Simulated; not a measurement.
Initial-state core-level shifts of the protactinium ion Pa+ when its valence configuration changes from [Rn] 5f2 7s2. All-electron calculation, Dirac Kohn-Sham, PBE, spin-unpolarised, spherical densities, finite nucleus; open shells are shared between the two j in proportion to 2j + 1; Fermi nuclear charge, rms radius 5.6995 fm. Program: a radial shooting solver on a logarithmic mesh with Libxc functionals. Shifts are changes of the shell-averaged eigenvalues in eV (positive: less bound); the change of the density at the nucleus, which sets a Mossbauer isomer shift, is in e/bohr^3, on a base of 5.723e+06.

valence	2s	2p	3p	5s	density at nucleus
5f2 7s1 7p1	-1.272	-1.271	-1.267	-1.265	-161.2
5f1 6d1 7s2	-4.614	-4.588	-4.963	-4.819	+120.9
5f2 7s1.5 7p0.5	-0.642	-0.642	-0.640	-0.639	-79.2
5f1.5 7s2 7p0.5	-3.644	-3.631	-3.799	-3.724	+84.0
5f3 7s1	+5.005	+4.985	+5.252	+5.191	-272.2
5f1 7s2 7p1	-7.530	-7.502	-7.860	-7.674	+177.0
5f1 6d2 7s1	-3.092	-3.068	-3.457	-3.339	-91.0
5f0.5 6d0.5 7s2 7p1	-10.098	-10.054	-10.631	-10.328	+245.8
5f2 6d2	+2.525	+2.523	+2.487	+2.469	-362.9

Cost: 10 timed runs behind this needed 0.24 to 0.3 s of wall time each (median 0.28 s), on one thread (processor not recorded).
